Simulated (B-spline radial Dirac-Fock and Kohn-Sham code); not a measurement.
# Binding energies of Db⁶³⁺

System: dubnium as Db⁶³⁺ in the configuration [Kr] 4d6 (predicted ground configuration); nuclear rms radius 5.9599 fm (A = 268).

These are calculated numbers from a radial atomic solver; the model is ΔSCF Dirac-Fock with Breit, self-energy and vacuum polarisation, finite nucleus, configuration average. Correlation and solid-state effects are left out. Energies are counted from the vacuum level.

All terms are in eV, carry their sign (relaxation lowers the binding energy) and add up to the binding energy; ⟨r⟩ is the mean radius of the orbital in the initial state.

```csv
subshell,−ε (Koopmans),relaxation,Gaunt,retardation,self-energy,vacuum polarisation,binding energy,⟨r⟩ (bohr)
1s,165747.3,-79.49,-858.63,84.14,-600.48,186.07,164479.0,0.011
2s,35838.3,-32.52,-115.80,9.82,-108.81,33.45,35624.4,0.045
2p1/2,34835.9,-39.29,-189.74,15.47,-18.34,6.51,34610.5,0.036
2p3/2,27251.8,-30.26,-110.94,28.32,-10.15,-0.88,27127.9,0.048
3s,12132.4,-9.06,-26.54,2.51,-26.05,8.19,12081.5,0.118
3p1/2,11678.5,-10.44,-41.52,2.78,-5.18,1.79,11626.0,0.110
3p3/2,9811.6,-7.70,-24.30,6.40,-3.06,-0.28,9782.7,0.131
3d3/2,9132.5,-10.32,-18.27,1.79,1.31,-0.32,9106.7,0.112
3d5/2,8788.8,-9.30,-13.28,1.98,0.50,-0.29,8768.4,0.118
4s,5586.7,-1.52,-8.87,0.98,-8.49,2.68,5571.4,0.241
4p1/2,5370.9,-1.72,-13.35,1.00,-1.66,0.60,5355.8,0.236
4p3/2,4752.8,-1.25,-7.83,2.26,-1.03,-0.10,4744.8,0.266
4d,4376.0,-1.37,-4.76,0.81,0.23,-0.10,4370.8,0.261
```

For the deepest level, K (1s), the Breit terms make up -0.471 % of the binding energy, QED -0.252 % and orbital relaxation -0.048 %.

Going to the tabulated ground configuration of the next ion removes an electron from N4,5 (4d), computed at 4370.8 eV. NIST lists 4326 ± 19 eV as the ionisation energy of this species (theoretical), -44.78 eV from the computed value. Where a p, d or f shell is open in either ion the computed value averages over both j values and all terms, while the table refers to the lowest levels; that difference holds spin-orbit splitting (largest in heavy or highly charged ions), term energies where several electrons share open shells, and correlation, and it can reach 10 % or more.
